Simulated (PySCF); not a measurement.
**Vibration and rotation of ThS**

RHF-CCSD(T) constants of ThS, singlet, about 0.2 electrons in the 5f shell (Mulliken) (PySCF, spin-free X2C with a Gaussian nucleus, basis sets Th ANO-RCC-VDZP, S ANO-RCC-VDZP; masses 232.0380 and 31.9721 u):

```
ωe                     : 470.2 cm⁻¹
ωexe                   : 0.957 cm⁻¹
Be                     : 0.10524 cm⁻¹
αe                     : 0.000289 cm⁻¹
De to Th (6d2 7s2) + S : 6.07 eV
```

**Question.** What force constant and bond length do these constants imply?

**Answer.** Reduced mass μred = 28.100 u; k = 5.8918×10⁻⁷·μred·ωe² (u, cm⁻¹, mdyn/Å) = 3.66 mdyn/Å; Re = √(16.8576/(μred·Be)) (u, cm⁻¹, Å) = 2.388 Å.

**Question.** Estimate the centrifugal constant D from the Kratzer relation and find the Dunham coefficient a1.

**Answer.** D = 4Be³/ωe² = 2.11e-08 cm⁻¹; a1 = −1 − αeωe/(6Be²) = -3.04.

Correlated steps freeze 39 core orbitals. Correlated levels converge slowly with the basis: in double zeta they bind strong bonds too weakly, by up to about 1 eV, and carry superposition errors of some tenths. These are scalar-relativistic numbers at best; spin–orbit coupling would shift them, the dissociation energy most. Where the molecule has an RHF reference, its open-shell atoms are computed with UHF. The CCSD T1 diagnostic is raised, a sign that a single reference may not be enough here.
